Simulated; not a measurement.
AuCl, charge -1, doublet, at the geometry of the source list (the multiplicity is a formal guess) (core potentials on Au) (a gas-phase anion, which may not be bound at this level).

The input:
Input:
```yaml
crystal:
  periodic: [false, false, false]
  atoms:
    - {symbol: Au, position_ang: [-0.68490000, -0.60480000, -0.64320000]}
    - {symbol: Cl, position_ang: [0.68490000, 0.60480000, 0.64320000]}
basis:
  gaussian:
    orbitals: def2-TZVPD
hamiltonian:
  xc: cam_b3lyp
total_charge: -1
magnetization: {spin_polarized: true, initial_magnetization: 1}
```

Question: What <S^2> does CAM-B3LYP/def2-TZVPD give?

Answer: 0.754

Question: What total energy does CAM-B3LYP/def2-TZVPD give?

Answer: -596.0002 Eh

A gas-phase anion may not be bound at this level; its values then depend on the basis.
